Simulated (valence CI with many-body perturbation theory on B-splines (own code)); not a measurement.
Og⁴⁶⁺: what each term of the Hamiltonian does

Calculated by valence CI with perturbative core correlation (CI+MBPT): four valence electrons over a frozen Dirac-Fock core [Xe] 4f14, a basis of 9 s, 9 p, 10 d, 8 f, 5 g, 3 h, 1 i functions for each j, with the one-electron correlation potential Σ1, the two-electron term Σ2, the three-electron term Σ3, Breit, model QED; selected CI, second order for the rest (own B-spline code, finite nucleus).

No measured spectrum was set against this ion. As an estimate, large intervals hold to a few tenths of a per cent, small ones and those within an open d or f shell to about a per cent. The list stops below the first excitations out of the core. Only levels of the ground parity were solved; by the run's estimate the other parity begins above the list, which can be wrong where configurations are misplaced. The start configuration was taken from a lighter ion of the sequence.

Each rung adds one term. CI alone is the Dirac-Coulomb CI over the frozen core; QED comes last and gives the full result, which names the levels. Energies are above (5d3/2^4) J=0 on the same rung, in eV.

Levels are named by their leading jj configuration (3d3/2^4 stands for four electrons in 3d with j = 3/2), which in mixed levels can hold well under half, so a name can repeat and another be missing. Letters in brackets count levels of one name in rising energy.

| Level | CI alone | + Σ1 | + Σ2 | + Σ3 | + Breit | Full |
| --- | --- | --- | --- | --- | --- | --- |
| (5d3/2^3 5d5/2) J=1 | 52.05 | 52.40 | 52.57 | 52.61 | 51.91 | 52.02 |
| (5d3/2^3 5d5/2) J=4 | 57.11 | 57.47 | 57.38 | 57.36 | 56.58 | 56.68 |
| (5d3/2^3 5d5/2) J=2 | 58.14 | 58.50 | 58.47 | 58.45 | 57.72 | 57.82 |
| (5d3/2^3 5d5/2) J=3 | 59.28 | 59.64 | 59.50 | 59.47 | 58.73 | 58.83 |
| (5d3/2^2 5d5/2^2) J=2 [a] | 107.10 | 107.80 | 108.12 | 108.14 | 106.76 | 106.97 |
| (5d3/2^2 5d5/2^2) J=0 [a] | 107.29 | 107.99 | 108.45 | 108.44 | 107.07 | 107.28 |
| (5d3/2^2 5d5/2^2) J=4 [a] | 109.01 | 109.72 | 109.90 | 109.91 | 108.45 | 108.66 |
| (5d3/2^2 5d5/2^2) J=3 [a] | 109.42 | 110.12 | 110.30 | 110.28 | 108.86 | 109.07 |
| (5d3/2^2 5d5/2^2) J=5 | 111.26 | 111.97 | 111.96 | 111.94 | 110.44 | 110.65 |
| (5d3/2^2 5d5/2^2) J=6 | 112.82 | 113.53 | 113.42 | 113.41 | 111.84 | 112.05 |
| (5d3/2^2 5d5/2^2) J=1 | 112.59 | 113.30 | 113.52 | 113.48 | 112.07 | 112.29 |
| (5d3/2^2 5d5/2^2) J=3 [b] | 113.61 | 114.31 | 114.40 | 114.36 | 112.92 | 113.13 |
| (5d3/2^2 5d5/2^2) J=4 [b] | 114.52 | 115.23 | 115.26 | 115.17 | 113.69 | 113.90 |
| (5d3/2^2 5d5/2^2) J=2 [b] | 114.67 | 115.38 | 115.52 | 115.46 | 114.02 | 114.23 |
| (5d3/2^2 5d5/2^2) J=2 [c] | 118.90 | 119.61 | 119.90 | 119.81 | 118.42 | 118.63 |
| (5d3/2^2 5d5/2^2) J=4 [c] | 121.09 | 121.80 | 121.69 | 121.58 | 120.14 | 120.35 |
| (5d3/2^2 5d5/2^2) J=2 [d] | 125.67 | 126.39 | 126.37 | 126.19 | 124.80 | 125.01 |
| (5d3/2^2 5d5/2^2) J=0 [b] | 131.73 | 132.44 | 132.55 | 132.32 | 130.97 | 131.18 |

Problem. How does the ionisation energy move along the ladder, and which term matters most?

Solution. CI alone 1881.3, + Σ1 1884.1, + Σ2 1886.3, + Σ3 1886.2, + Breit 1884.4, + QED 1884.5 eV. The largest step is Σ1, 2.8 eV.

Run time: the calculation behind this needed 3.3 min on one thread of AMD EPYC 7R43 (Zen 3). The host was shared, so the time is rough.
